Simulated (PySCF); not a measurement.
## Which orbitals make which state

C2H7F3OSi2.
InChI=1S/C2H7F3OSi2/c1-8(6-7)2(3,4)5/h8H,1,7H3/t8-/m1/s1

Method: PySCF 2.14.0, density-fitted response routines, TDDFT B3LYP/def2-SVPD, vertical, gas phase, core orbitals frozen in the response. Geometry: PBE0-D3(BJ)/def2-SVP, one conformer, isolated molecule. Torsions of this conformer, `[CH3:1][Si@@H:2]([O:3][SiH3:4])[C:5]([F:6])([F:7])[F:8]`: C1–Si2–O3–Si4 164°, C1–Si2–C5–F6 -50°.

Orbital energies (eV): HOMO-3 -9.66, HOMO-2 -9.48, HOMO-1 -8.77, HOMO -8.63, LUMO -0.41, LUMO+1 0.19, LUMO+2 0.44.

Computed singlets:

```csv
state,E (eV),f
S1,7.14,0.0003
S2,7.29,0.0010
S3,7.99,0.012
S4,8.05,0.0044
S5,8.16,0.066
S6,8.19,0.0097
S7,8.24,0.042
S8,8.38,0.101
S9,8.45,0.0070
S10,8.58,0.015
```

**Question.** Which orbital pair leads each of S1, S2, S3, S4, S5, S6, S7 and S8, and how does its energy difference Δε compare with the excitation energy?

**Answer.** 

```json
{"state": "S1", "leading configuration": "HOMO→LUMO", "weight": "0.93", "Δε (eV)": "8.22", "E (eV)": "7.14", "E − Δε (eV)": "-1.08", "f": "0.0003", "other configurations": "–"}
{"state": "S2", "leading configuration": "HOMO-1→LUMO", "weight": "0.93", "Δε (eV)": "8.36", "E (eV)": "7.29", "E − Δε (eV)": "-1.07", "f": "0.0010", "other configurations": "–"}
{"state": "S3", "leading configuration": "HOMO→LUMO+1", "weight": "0.94", "Δε (eV)": "8.82", "E (eV)": "7.99", "E − Δε (eV)": "-0.83", "f": "0.012", "other configurations": "–"}
{"state": "S4", "leading configuration": "HOMO-2→LUMO", "weight": "0.85", "Δε (eV)": "9.06", "E (eV)": "8.05", "E − Δε (eV)": "-1.01", "f": "0.0044", "other configurations": "–"}
{"state": "S5", "leading configuration": "HOMO-1→LUMO+1", "weight": "0.88", "Δε (eV)": "8.96", "E (eV)": "8.16", "E − Δε (eV)": "-0.80", "f": "0.066", "other configurations": "–"}
{"state": "S6", "leading configuration": "HOMO-3→LUMO", "weight": "0.69", "Δε (eV)": "9.25", "E (eV)": "8.19", "E − Δε (eV)": "-1.06", "f": "0.0097", "other configurations": "H-1→L+3 (10%)"}
{"state": "S7", "leading configuration": "HOMO→LUMO+2", "weight": "0.86", "Δε (eV)": "9.06", "E (eV)": "8.24", "E − Δε (eV)": "-0.83", "f": "0.042", "other configurations": "–"}
{"state": "S8", "leading configuration": "HOMO-1→LUMO+2", "weight": "0.94", "Δε (eV)": "9.21", "E (eV)": "8.38", "E − Δε (eV)": "-0.82", "f": "0.101", "other configurations": "–"}
```

E − Δε runs from -1.08 to -0.80 eV. 

H and L stand for HOMO and LUMO. The other states: S9 8.45 eV, f 0.0070, H→L+3 (78%), H-3→L (8%); S10 8.58 eV, f 0.015, H-1→L+3 (78%), H-3→L (11%).

**Question.** Pair triplets and singlets of the same leading configuration (75% or more in both) and give the splittings.

**Answer.** 

```csv
configuration,triplet,E(T) (eV),singlet,E(S) (eV),E(S) − E(T) (eV)
HOMO→LUMO,T1,6.83,S1,7.14,+0.30
HOMO-1→LUMO,T2,6.98,S2,7.29,+0.31
```

The 4 triplets are Tamm–Dancoff values, the singlets full response.

Summed over the main configurations (up to three a state, each over 8%) of all 10 singlets, the electron leaves HOMO-1 with weight 3.64, HOMO with weight 3.52, HOMO-3 with weight 0.89 and HOMO-2 with weight 0.85.

All these states lie below the vertical ionisation energy of 10.62 eV (ΔSCF).

Time and hardware: the TDDFT B3LYP/def2-SVPD run behind this (15 atoms in its input) needed 6.7 min of wall time on one thread of Arm Neoverse V2, with a peak memory of 1.1 GiB. The host was shared with other jobs, which can slow a run.
